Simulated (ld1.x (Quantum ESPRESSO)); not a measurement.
## LDA (PZ) RRKJ dataset for Zn (Z = 30), scalar-relativistic all-electron reference.

Input for ld1.x (Quantum ESPRESSO) 7.5:

```
&input
   title='Zn', zed=30., rel=1, dft='PZ', iswitch=3,
   config='[Ar] 3d10 4s1 4p1 4d-2',
   nld=3, rlderiv=3.25, eminld=-3.0, emaxld=5.0, deld=0.02
 /
 &inputp
   pseudotype=2, tm=.false., lloc=1,
   nlcc=.true., rcore=1.00,
   file_pseudopw='Zn.UPF', file_wfcaegen='ae.wfc', file_wfcncgen='nc.wfc', file_beta='beta', file_chi='chi'
 /
3
4S  1  0   1.00   0.00  1.55  1.55  0.0
4D  3  2  -2.00   0.45  2.85  2.85  0.0
4P  2  1   1.00   0.00  3.00  3.00  0.0
 &test
   configts(1)='4s1 4p1'
 /
```

Command:

```bash
ld1.x < Zn.in > Zn.out
```

Resulting log (shortened: banner, matrices, multipoles, cross overlaps and the repeated all-electron block are left out):

```
[... start of the log left out ...]

     normalization and overlap integrals

     s(1S/1S) =  1.000000  <r> =   0.0504  <r2> =    0.0034  r(max) =   0.0329
     s(2S/2S) =  1.000000  <r> =   0.2266  <r2> =    0.0606  r(max) =   0.1894
     s(2P/2P) =  1.000000  <r> =   0.1985  <r2> =    0.0483  r(max) =   0.1513
     s(3S/3S) =  1.000000  <r> =   0.6825  <r2> =    0.5387  r(max) =   0.5908
     s(3P/3P) =  1.000000  <r> =   0.7142  <r2> =    0.6035  r(max) =   0.5908
     s(3D/3D) =  1.000000  <r> =   0.9039  <r2> =    1.1039  r(max) =   0.5620
     s(4S/4S) =  1.000000  <r> =   2.5446  <r2> =    7.5699  r(max) =   2.0366
     s(4P/4P) =  1.000000  <r> =   3.8195  <r2> =   17.6418  r(max) =   2.8542

     ------------------------ End of All-electron run ------------------------

     --------------------- Generating NC pseudopotential ---------------------

      Generating local pot.: lloc=1, matching radius rcloc =   3.0000

      Computing core charge for nlcc:

       r > 1.01 : true rho core
       r < 1.01 : rho core = a sin(br)/r    a=  18.70  b=   2.50

      Integrated core pseudo-charge :  12.20
     Message from routine compute phi:
     negative determinant

      ld=   0.619529 f2ae  1.098334 faenor  0.142912
           0        1202        1201   99.365266234724274

 %%%%%%%%%%%%%%%%%%%%%%%%%%%%%%%%%%%%%%%%%%%%%%%%%%%%%%%%%%%%%%%%%%%%%%%%%%%%%%
     Error in routine compute_chi (1):
     n is too large
 %%%%%%%%%%%%%%%%%%%%%%%%%%%%%%%%%%%%%%%%%%%%%%%%%%%%%%%%%%%%%%%%%%%%%%%%%%%%%%

     stopping ...
```

The run stopped because the Bessel-function wave could not be built (negative determinant in compute_phi), and the routine for χ then failed on it.

The run took about 0.09 s on one core of a shared server CPU.
